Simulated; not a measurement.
The numbers below are computed, except where a source is named.
Species: the astatine ion At0.125+. Configuration: [He] 2s2 2p5.875 3s2 3p6 3d10 4s2 4p6 4d10 4f14 5s2 5p6 5d10 6s2 6p5 (fractional occupations, a model configuration). Code: a radial shooting solver on a logarithmic mesh with Libxc functionals. Model: Dirac Kohn-Sham, LDA (Slater exchange, Perdew-Wang correlation), spin-unpolarised, spherical densities, finite nucleus; open shells are shared between the two j in proportion to 2j + 1; Fermi nuclear charge, rms radius 5.5391 fm.

Normalised radial functions P(r) = r R(r) (large component), r in bohr:

r	5d3/2	5d5/2
0.0005919	0.0000	0.0000
0.0008021	0.0000	0.0000
0.001087	0.0000	0.0000
0.001485	0.0001	0.0000
0.002013	0.0002	0.0001
0.002728	0.0004	0.0002
0.003697	0.0007	0.0004
0.005011	0.0015	0.0009
0.006845	0.0033	0.0020
0.009277	0.0068	0.0047
0.01257	0.0141	0.0104
0.01704	0.0286	0.0224
0.02309	0.0562	0.0464
0.0313	0.1051	0.0904
0.04276	0.1850	0.1652
0.05795	0.2874	0.2652
0.07853	0.3789	0.3616
0.1064	0.3793	0.3784
0.1442	0.1933	0.2176
0.1971	-0.1906	-0.1479
0.2671	-0.5305	-0.4998
0.362	-0.4900	-0.5041
0.4906	0.0419	-0.0183
0.6648	0.7322	0.6651
0.9083	1.0872	1.0586
1.231	0.9269	0.9432
1.668	0.5298	0.5638
2.261	0.2053	0.2305
3.064	0.0514	0.0618
4.186	0.0070	0.0093
5.673	0.0005	0.0007
7.689	0.0000	0.0000

5d3/2: eigenvalue -43.804 eV, 2 radial nodes at r = 0.171, 0.482 bohr, <r> = 1.10 bohr, 90 % of the charge inside 1.63 bohr. 5d5/2: eigenvalue -39.809 eV, 2 radial nodes at r = 0.176, 0.495 bohr, <r> = 1.13 bohr, 90 % of the charge inside 1.69 bohr.

Cost: the calculation behind this took 0.18 s of wall time on one thread (processor not recorded).
